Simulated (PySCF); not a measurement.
**Finite-field polarisability of Pb⁺ (lead, charge +1)**

[Xe] 4f14 5d10 6s2 6p1, 2P determinant. Calculation: PySCF 2.14, in aug-cc-pVTZ-DK3; the spin-free X2C one-electron Hamiltonian (Gaussian nucleus). Frozen: [Xe] 4f14 5d10. Energy changes in a uniform field (μhartree):

```csv
axis,F (au),HF,MP2,CCSD,CCSD(T)
x,0.0028,-100.497,-100.016,-99.714,-99.760
x,0.0056,-402.117,-400.196,-398.983,-399.169
y,0.0024,-99.606,-99.288,-99.312,-99.356
y,0.0048,-398.892,-397.612,-397.699,-397.873
```

By symmetry the remaining axis equals x.

Task: Derive α along x at CCSD(T) from the two fields.

Result: With ΔE = −αF²/2 − γF⁴/24, α = −(16 ΔE(F) − ΔE(2F))/(6F²) = 25.45 bohr³.

Task: And the mean polarisability at each level?

Result: The components xx, yy, zz at CCSD(T) are 25.45, 34.49, 25.45, the third axis being equal by symmetry to one of the two computed. Means: HF 28.61, MP2 28.49, CCSD 28.45, CCSD(T) 28.46 bohr³.

Spin-orbit coupling, absent here, splits the open shell strongly.
